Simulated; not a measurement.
Results of a calculation; reference values are marked as such.
Species: Pu2+. Configuration: [Rn] 5f6.

Level of theory: Dirac Kohn-Sham, PBE, spin-unpolarised, spherical densities, point nucleus; open shells fill j = l - 1/2 first (a radial shooting solver on a logarithmic mesh with Libxc functionals).

Energy parts (eV):
total: -807946.37
kinetic: 1004097.84
electron-nucleus: -2097832.43
Hartree: 299346.43
exchange-correlation: -13558.21

Orbitals (lengths in bohr, moments of r in powers of bohr; r(90%) holds 90 % of the orbital's charge):
orbital  occ.  eigenvalue (eV)       <r^4>  r(90%)  small-component weight
1s1/2       2        -122115.4   1.739e-07  0.0245                1.34e-01
2s1/2       2        -23000.46  0.00002336  0.0866                3.18e-02
2p1/2       2        -22186.24  0.00001330  0.0749                3.19e-02
2p3/2       4        -17921.14  0.00002606  0.0889                2.67e-02
3s1/2       2        -5853.524   0.0008303   0.210                1.09e-02
3p1/2       2        -5484.983   0.0007024   0.202                1.09e-02
3p3/2       4        -4496.559    0.001146   0.229                9.36e-03
3d3/2       4        -3921.115   0.0007213   0.204                9.26e-03
3d5/2       6        -3723.181   0.0008287   0.211                8.88e-03
4s1/2       2        -1517.978     0.01667   0.442                4.00e-03
4p1/2       2        -1351.156     0.01691   0.445                3.90e-03
4p3/2       4        -1090.666     0.02631   0.497                3.31e-03
4d3/2       4        -827.5119     0.02726   0.503                3.10e-03
4d5/2       6        -779.9779     0.03076   0.518                2.96e-03
4f5/2       6        -433.7817     0.03160   0.523                2.62e-03
4f7/2       8        -421.1645     0.03350   0.530                2.56e-03
5s1/2       2        -348.1133      0.2938   0.903                1.31e-03
5p1/2       2        -282.4284      0.3504   0.945                1.21e-03
5p3/2       4        -219.2721      0.5519    1.06                1.01e-03
5d3/2       4        -123.6270      0.9232    1.21                8.06e-04
5d5/2       6        -114.2617       1.059    1.25                7.61e-04
6s1/2       2         -61.8062       7.351    2.02                3.12e-04
6p1/2       2         -42.9940       12.12    2.30                2.46e-04
6p3/2       4         -33.1183       21.79    2.66                1.83e-04
5f5/2       6         -15.2805       13.06    2.26                3.36e-04
5f7/2       0         -14.2631       15.54    2.36                3.17e-04

The highest occupied level is 5f5/2 at -15.280 eV. Summed over all electrons, <r^2> = 56.91 bohr^2, which gives a Langevin (diamagnetic) susceptibility term of -45.1 x 10^-6 cm^3/mol. For comparison, the ionisation energy in NIST's Atomic Spectra Database is 21.1 eV (semi-empirical). In exact Kohn-Sham theory the highest level is minus the ionisation energy, but local and semilocal functionals leave it too shallow, through self-interaction and a potential that decays too fast; potentials with the right tail come closer.

Beside tabulated values, note that spin-unpolarised runs miss the spin-polarisation part of the exchange energy of open shells.

Cost: the calculation behind this took 0.23 s (wall time) on one thread (processor not recorded).
